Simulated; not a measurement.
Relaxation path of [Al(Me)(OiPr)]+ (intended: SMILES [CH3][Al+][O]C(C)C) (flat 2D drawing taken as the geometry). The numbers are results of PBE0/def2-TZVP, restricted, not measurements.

```xyz
16

Al    -1.4636    -0.3017     0.0000
C     -2.8929     0.4412     0.0000
H     -3.8660     0.9469     0.0000
H     -3.3987    -0.5320     0.0000
H     -2.3872     1.4143     0.0000
O     -0.1057     0.5647     0.0000
C      1.3236    -0.1781     0.0000
C      2.0665     1.2512     0.0000
C      0.5808    -1.6074     0.0000
H      2.2938    -0.6824     0.0000
H      2.5686     2.2174     0.0000
H      3.0311     0.7498     0.0000
H      1.1005     1.7532     0.0000
H      0.0788    -2.5733     0.0000
H      1.5465    -2.1094     0.0000
H     -0.4760    -1.3545     0.0000
```
Charge +1, spin multiplicity 1.

Energy above the end point at the optimiser's evaluations (trial steps that it rejected included):

(evaluation, kcal/mol): (1, 501.69); (7, 201.48); (13, 8.66); (19, 1.37); (25, 0.29); (31, 0.15); (36, 0.03); (42, 0.02); (48, 0.01); (54, 0.00); (60, 0.00); (66, 0.00)

Distances along the way (Å):

```json
[
 {"evaluation": "1", "C7–C9": "1.61", "Al1–C9": "2.43"},
 {"evaluation": "14", "C7–C9": "3.32", "Al1–C9": "1.92"},
 {"evaluation": "27", "C7–C9": "3.51", "Al1–C9": "1.92"},
 {"evaluation": "40", "C7–C9": "3.52", "Al1–C9": "1.92"},
 {"evaluation": "53", "C7–C9": "3.49", "Al1–C9": "1.92"},
 {"evaluation": "66", "C7–C9": "3.48", "Al1–C9": "1.92"}
]
```

Outcome: it rearranges (lost C7–C9; formed Al1–C9); minimum (Cs). The run left the plane of its flat start without a push: numerical noise or an electronic solution of lower symmetry broke it. The intended structure (SMILES [CH3][Al+][O]C(C)C) lies 5.44 kcal/mol higher at this level.
